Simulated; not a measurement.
Born–Oppenheimer molecular dynamics of BrH$_{5}$Sn (7 atoms, charge 0, multiplicity 1). It starts at the highest image of a converged band, a first-order saddle point between two minima.

Computed with RKS PBE0/def2-SVP.

```
ensemble                      : NVE (velocity Verlet)
time step                     : 0.5 fs
steps asked                   : 200
starting velocities drawn for : 100 K
seed                          : 11978
```

Frames 5 fs apart, positions in Å, forces in eV/Å.

Velocities at 25 fs (Å/ps):

```
Sn 2.11 0.11 -0.38
H 21.40 3.74 20.61
H -8.82 -7.83 -62.74
H -23.34 -9.05 4.12
H -15.26 2.62 0.51
Br -3.04 0.05 0.37
H 18.12 -6.23 53.09
```

```xyz
7
Properties=species:S:1:pos:R:3:forces:R:3 time_fs=25 energy_less_start_eV=-0.476 T=835
Sn -0.164 0.000 -0.128 2.06 0.03 -0.72
H 0.048 0.026 1.583 0.01 -0.03 0.15
H 1.584 -0.025 -0.408 -0.40 0.04 -0.29
H -0.794 1.442 -0.788 -0.02 -0.06 0.08
H -0.776 -1.445 -0.792 -0.09 0.02 0.10
Br -2.756 0.000 1.360 -0.94 -0.03 0.85
H -1.472 -0.036 2.057 -0.62 0.03 -0.16
7
Properties=species:S:1:pos:R:3:forces:R:3 time_fs=30 energy_less_start_eV=-0.522 T=907
Sn -0.151 0.001 -0.131 1.57 -0.15 -0.15
H 0.150 0.040 1.653 -0.10 -0.05 -0.93
H 1.495 -0.057 -0.740 -0.25 0.11 0.07
H -0.908 1.395 -0.757 0.08 0.06 0.10
H -0.859 -1.427 -0.770 0.00 0.04 0.23
Br -2.771 0.000 1.364 0.13 -0.09 1.58
H -1.541 -0.060 2.236 -1.44 0.08 -0.91
7
Properties=species:S:1:pos:R:3:forces:R:3 time_fs=35 energy_less_start_eV=-0.607 T=1039
Sn -0.136 0.001 -0.134 0.90 -0.09 -1.22
H 0.234 0.042 1.540 0.08 -0.02 -0.11
H 1.347 -0.064 -1.057 -0.06 0.12 0.29
H -1.004 1.361 -0.702 0.17 0.09 0.09
H -0.943 -1.401 -0.696 0.04 -0.07 0.20
Br -2.788 0.000 1.372 -3.01 0.14 -1.30
H -1.831 -0.073 2.302 1.88 -0.16 2.06
7
Properties=species:S:1:pos:R:3:forces:R:3 time_fs=40 energy_less_start_eV=-0.564 T=973
Sn -0.118 0.001 -0.139 0.10 -0.09 -2.52
H 0.345 0.040 1.422 0.49 0.03 1.13
H 1.182 -0.043 -1.308 0.06 0.07 0.43
H -1.061 1.347 -0.627 0.21 0.10 0.07
H -1.016 -1.391 -0.576 0.15 -0.10 0.11
Br -2.810 0.001 1.378 0.36 -0.14 2.44
H -1.917 -0.104 2.613 -1.36 0.14 -1.66
7
Properties=species:S:1:pos:R:3:forces:R:3 time_fs=45 energy_less_start_eV=-0.728 T=1224
Sn -0.100 0.001 -0.149 0.34 -0.11 -0.50
H 0.545 0.043 1.492 -0.16 0.00 -0.74
H 1.035 -0.008 -1.460 0.28 -0.02 0.35
H -1.069 1.358 -0.534 0.15 0.13 0.08
H -1.053 -1.404 -0.429 0.28 -0.02 0.04
Br -2.833 0.000 1.391 -0.97 0.06 0.41
H -2.220 -0.113 2.655 0.07 -0.04 0.36
7
Properties=species:S:1:pos:R:3:forces:R:3 time_fs=50 energy_less_start_eV=-0.775 T=1298
Sn -0.082 0.000 -0.160 0.44 0.04 0.09
H 0.720 0.048 1.429 -0.31 0.01 -0.84
H 0.952 0.023 -1.531 0.36 -0.09 0.13
H -1.041 1.396 -0.423 0.09 0.01 0.05
H -1.028 -1.424 -0.274 0.22 -0.02 -0.11
Br -2.858 0.001 1.404 -0.74 0.05 0.62
H -2.541 -0.131 2.784 -0.07 -0.01 0.08
7
Properties=species:S:1:pos:R:3:forces:R:3 time_fs=55 energy_less_start_eV=-0.716 T=1209
Sn -0.062 0.000 -0.172 0.00 0.19 -1.16
H 0.844 0.056 1.205 0.55 0.07 0.81
H 0.947 0.033 -1.568 0.09 -0.10 0.06
H -0.992 1.438 -0.302 0.02 -0.14 -0.06
H -0.952 -1.450 -0.146 0.02 -0.06 -0.24
Br -2.886 0.001 1.419 -0.53 -0.17 2.70
H -2.842 -0.152 2.942 -0.15 0.21 -2.11
7
Properties=species:S:1:pos:R:3:forces:R:3 time_fs=60 energy_less_start_eV=-0.807 T=1349
Sn -0.043 0.000 -0.185 0.94 0.07 -0.33
H 1.065 0.078 1.115 -0.04 0.01 0.17
H 0.964 0.020 -1.590 -0.14 -0.07 0.01
H -0.941 1.451 -0.195 -0.12 -0.10 -0.11
H -0.867 -1.486 -0.072 -0.06 0.06 -0.20
Br -2.916 0.001 1.440 -0.01 0.29 -1.97
H -3.188 -0.140 2.752 -0.57 -0.27 2.44
7
Properties=species:S:1:pos:R:3:forces:R:3 time_fs=65 energy_less_start_eV=-0.754 T=1267
Sn -0.021 0.001 -0.199 1.86 -0.03 0.65
H 1.274 0.103 1.071 -0.93 -0.08 -0.61
H 0.953 -0.008 -1.614 -0.18 0.01 -0.17
H -0.917 1.440 -0.114 -0.20 -0.04 -0.10
H -0.797 -1.509 -0.042 -0.12 0.12 -0.09
Br -2.946 0.001 1.460 -1.24 -0.18 2.09
H -3.608 -0.158 2.820 0.81 0.19 -1.77
7
Properties=species:S:1:pos:R:3:forces:R:3 time_fs=70 energy_less_start_eV=-0.943 T=1557
Sn 0.004 0.001 -0.212 1.00 0.03 -0.11
H 1.295 0.112 0.912 -0.13 -0.01 0.22
H 0.898 -0.033 -1.674 -0.21 0.08 -0.21
H -0.938 1.417 -0.059 -0.10 -0.14 -0.14
H -0.757 -1.508 -0.034 -0.19 0.03 -0.01
Br -2.979 0.001 1.484 -0.76 -0.04 0.78
H -3.881 -0.145 2.614 0.40 0.05 -0.54
7
Properties=species:S:1:pos:R:3:forces:R:3 time_fs=75 energy_less_start_eV=-0.955 T=1577
Sn 0.030 0.001 -0.226 -0.14 -0.14 -1.09
H 1.296 0.119 0.808 0.82 0.08 0.90
H 0.792 -0.040 -1.778 -0.25 0.11 0.06
H -0.983 1.363 -0.035 -0.01 -0.09 -0.11
H -0.759 -1.497 -0.029 -0.10 0.04 0.04
Br -3.014 0.001 1.510 0.45 0.11 -0.40
H -4.137 -0.127 2.321 -0.78 -0.11 0.59
7
Properties=species:S:1:pos:R:3:forces:R:3 time_fs=80 energy_less_start_eV=-0.860 T=1431
Sn 0.057 0.001 -0.241 0.76 -0.19 0.00
H 1.431 0.138 0.868 -0.61 -0.06 -0.45
H 0.633 -0.022 -1.870 -0.01 0.09 0.20
H -1.032 1.293 -0.034 0.05 0.12 0.02
H -0.783 -1.477 -0.014 0.10 0.05 0.09
Br -3.049 0.001 1.535 -2.45 -0.17 0.99
H -4.470 -0.127 2.131 2.17 0.18 -0.85
```

Of the whole run (100 fs, mean temperature of the second half 1440 K): The conserved energy stayed within 0.22 meV per atom of its start (net change -0.0074 meV per atom), so the integration is sound. The kinetic energy rose, since the run started high on the potential surface and went downhill. It ends in pieces (BrH + H4Sn), so much of that is their flight and rotation, not heat. A run of 0.1 ps of so small a system gives no equilibrium averages. The orbitals stay closed-shell, which can raise the energy where a bond breaks towards radicals; this wasn't checked here.

Run time: 6.8 min on 1 thread of Intel(R) Xeon(R) 6975P-C (Granite Rapids), with other jobs on the host, peak memory 0.2 GiB.
